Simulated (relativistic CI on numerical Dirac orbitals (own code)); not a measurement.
Am6+: 6s photoemission

Computed with this model: Dirac-Coulomb-Breit CI, separate exchange-only KLI orbitals for each configuration, a model potential for QED, valence Slater integrals scaled by 0.9, multiplet model of photoemission in the sudden approximation; configurations [Rn] 5f3 → [Xe] 4f14 5d10 5f3 6s 6p6; 300 K; Lorentzian 1.4 eV and Gaussian 0.6 eV FWHM. Energies are those of the free ion, without screening or charge transfer. The energies are binding energies and can lie tens of eV above those of solids. Without intra-shell correlation the exchange splitting of an s hole comes out too large, often by half or more. S is read from ⟨S²⟩ = S(S + 1).

Computed curve for free ion, scaled to 100 at the maximum (points under 2 are left out and the grid is thinned):

(Energy (eV), Intensity): (127.6, 2.1), (127.8, 2.3), (128.0, 2.4), (128.2, 2.6), (128.6, 3.0), (128.8, 3.3), (129.0, 3.6), (129.2, 4.0), (129.4, 4.3), (129.6, 4.8), (129.8, 5.3), (130.0, 6.0), (130.4, 7.7), (130.6, 8.8), (130.8, 10.1), (131.0, 11.9), (131.2, 14.1), (131.4, 17.0), (131.6, 20.8), (132.0, 33.0), (132.2, 42.5), (132.4, 54.7), (132.6, 69.1), (132.8, 83.5), (133.0, 94.7), (133.2, 100.0), (133.6, 91.1), (133.8, 79.7), (134.0, 66.8), (134.2, 54.7), (134.4, 44.9), (134.6, 37.9), (134.8, 33.7), (135.0, 31.8), (135.4, 33.0), (135.6, 34.6), (135.8, 36.1), (136.0, 37.1), (136.2, 37.7), (136.4, 37.5), (136.6, 36.0), (137.0, 29.0), (137.2, 24.5), (137.4, 20.3), (137.6, 16.7), (137.8, 13.7), (138.0, 11.3), (138.2, 9.4), (138.6, 6.8), (138.8, 5.9), (139.0, 5.2), (139.2, 4.6), (139.4, 4.1), (139.6, 3.7), (139.8, 3.3), (140.0, 3.0), (140.4, 2.5), (140.6, 2.4), (140.8, 2.2), (141.0, 2.0)

The ground state has S = 1.36, and the centroid lies at 134.11 eV.
